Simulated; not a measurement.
Values are calculated unless marked as measured or tabulated.
Question: Coherent X-ray form factor from a spherical all-electron density. Code: a radial shooting solver on a logarithmic mesh with Libxc functionals. Model: scalar-relativistic Kohn-Sham, BLYP, spin-unpolarised, spherical densities, finite nucleus; Fermi nuclear charge, rms radius of each element as measured or else 0.836 A^(1/3) + 0.57 fm.

| sin(theta)/lambda (1/angstrom) | f0 (electrons) |
|---|---|
| 0.05 | 103.709 |
| 0.1 | 100.301 |
| 0.15 | 95.742 |
| 0.2 | 90.817 |
| 0.25 | 85.915 |
| 0.3 | 81.180 |
| 0.4 | 72.430 |
| 0.5 | 64.850 |
| 0.6 | 58.482 |
| 0.8 | 48.742 |
| 1 | 41.770 |
| 1.25 | 35.376 |
| 1.5 | 30.389 |
| 2 | 22.536 |

The species is in the configuration that NIST lists as its ground one. Which atom or ion scatters so?

Answer: The seaborgium ion Sg+, [Rn] 5f14 6d3 7s2. Extrapolating in s^2 from the first two rows gives f0(0) = 104.8, near the electron count 105; among species with that count, the fall with angle is slower the higher Z, and the table is that of Z = 106; from so few rows the species is fixed only to a neighbour or two.

Timing: the calculation behind this needed 0.25 s on one thread (processor not recorded).
